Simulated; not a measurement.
Start from `CS[SiH](F)Cl` and change one atom or group to get `BCS[SiH](F)Cl`.

PBE0-D4/def2-TZVP geometries, multiplicity 1. Each molecule was computed in one conformer, which needn't be the lowest. `BCS[SiH](F)Cl` holds a close contact that its SMILES doesn't draw: S···B 2.11 Å.

```json
{"property": "size of the dipole moment (PBE/def2-TZVPP) / D", "`CS[SiH](F)Cl`": "1.37"}
{"property": "size of the dipole moment (B3LYP/def2-TZVPP) / D", "`CS[SiH](F)Cl`": "1.35"}
{"property": "HOMO energy (PBE0/def2-TZVPP) / eV", "`CS[SiH](F)Cl`": "-7.56"}
{"property": "LUMO energy (ωB97M-V/def2-TZVPP) / eV", "`CS[SiH](F)Cl`": "1.65"}
{"property": "HOMO energy (PBE/def2-TZVPP) / eV", "`CS[SiH](F)Cl`": "-6.32"}
{"property": "LUMO energy (B3LYP/def2-TZVPP) / eV", "`CS[SiH](F)Cl`": "-0.50"}
```

**Question.** What does the change do to each property? (Estimate.)

**Answer.** The program gave:
| property | `BCS[SiH](F)Cl` | shift |
| --- | --- | --- |
| size of the dipole moment (PBE/def2-TZVPP) / D | 0.84 | -0.53 |
| size of the dipole moment (B3LYP/def2-TZVPP) / D | 0.82 | -0.53 |
| HOMO energy (PBE0/def2-TZVPP) / eV | -8.35 | -0.79 |
| LUMO energy (ωB97M-V/def2-TZVPP) / eV | 1.09 | -0.56 |
| HOMO energy (PBE/def2-TZVPP) / eV | -7.17 | -0.85 |
| LUMO energy (B3LYP/def2-TZVPP) / eV | -1.04 | -0.54 |

With PBE0 the HOMO falls by 0.79 eV and the LUMO falls by 0.59 eV, so the gap widens by about 0.20 eV. PBE moves the HOMO by -0.85 eV and ωB97M-V by -0.74 eV. The zero-point energy changes by 31.2 kJ/mol with +6 modes. Dipoles are sizes alone; their direction can turn.

B3LYP here is the variant with VWN-RPA as its local correlation; programs differ in this.

Positive LUMOs are unbound, so they and the gaps depend on the basis.

Wall-clock times of runs on species here (9 to 11 atoms): PBE0-D4/def2-TZVPP single point (2 runs), 3.9 to 6 s each; B97M-V/def2-TZVPP single point (2 runs), 10 to 16 s each; wB97M-V/def2-TZVPP single point (2 runs), 15 to 18 s each; PBE0-D4/def2-TZVP relaxation (2 runs), 29 to 48 s each; PBE0-D4/def2-TZVP vibrational analysis (2 runs), 2.3 to 4.2 min each. They ran on 4 threads of Arm Neoverse V1. The hosts were shared with other jobs. The program was a development build.
